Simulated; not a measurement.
In X, configuration [Ar] 3d10 4s2 4p5 4d5 (not the ground configuration).

All-electron calculation, scalar-relativistic Kohn-Sham, PBE, spin-polarised, spherical densities, finite nucleus; open shells are filled with parallel spins first (spin-orbit coupling, left out, can overturn this in heavy ions); Fermi nuclear charge, rms radius 4.6156 fm. Program: a radial shooting solver on a logarithmic mesh with Libxc functionals.

Energy parts (eV):
total: -159310.177
kinetic: 166081.248
electron-nucleus: -378405.236
Hartree: 57200.866
exchange-correlation: -4187.054

Orbitals (lengths in bohr, moments of r in powers of bohr):
orbital	occ.	eigenvalue (eV)	<1/r>
1s up	1	-27927.85	51.85
1s down	1	-27927.54	51.85
2s up	1	-4330.679	11.82
2s down	1	-4328.815	11.82
2p up	3	-3905.125	11.38
2p down	3	-3903.553	11.38
3s up	1	-959.3691	4.190
3s down	1	-958.2402	4.190
3p up	3	-820.0746	3.991
3p down	3	-818.7777	3.992
3d up	5	-604.3814	3.765
3d down	5	-602.5370	3.766
4s up	1	-280.8819	1.708
4s down	1	-272.8800	1.713
4p up	3	-236.8598	1.582
4p down	2	-228.8285	1.583
4d up	5	-170.4962	1.371
4d down	0	-162.7658	1.364

The highest occupied level is 4d up at -170.50 eV. The spin density at the nucleus is -7.264 e/bohr^3 (1s -1.306, 2s -3.502, 3s 1.155, 4s -3.610). Summed over all electrons, <r^2> = 13.43 bohr^2, which gives a Langevin (diamagnetic) susceptibility term of -10.6 x 10^-6 cm^3/mol. Spin moment in Bohr magnetons: 6. The density falls to 0.001 e/bohr^3 at r = 2.26 bohr. The electron density at the nucleus is 1.796e+05 e/bohr^3 (large components only).

Timing: the calculation behind this took 0.16 s of wall time on one thread (processor not recorded).
